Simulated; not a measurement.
Values are calculated unless marked as measured or tabulated.
Question: Coulomb parameter of the 5f shell of the berkelium ion Bk2+ in the model configuration [Rn] 5f7.5 6d1.5, as a second difference U = [E(n + 0.5) + E(n - 0.5) - 2 E(n)] / (0.5)^2 with all orbitals relaxed. "Bare": the charge of the atom changes with n. "Screened": the 6d shell takes up the change at fixed total charge, which measures U(5f,5f) + U(6d,6d) - 2 U(5f,6d). Level of theory: Dirac Kohn-Sham, PBE, spin-unpolarised, spherical densities, point nucleus; open shells are shared between the two j in proportion to 2j + 1 (a radial shooting solver on a logarithmic mesh with Libxc functionals). Estimate both.

Answer: U(bare) = 13.761 eV, U(screened by 6d) = 2.819 eV.

Run times: 5 timed runs behind this took 0.24 to 0.26 s of wall time each (median 0.25 s), on one thread (processor not recorded).
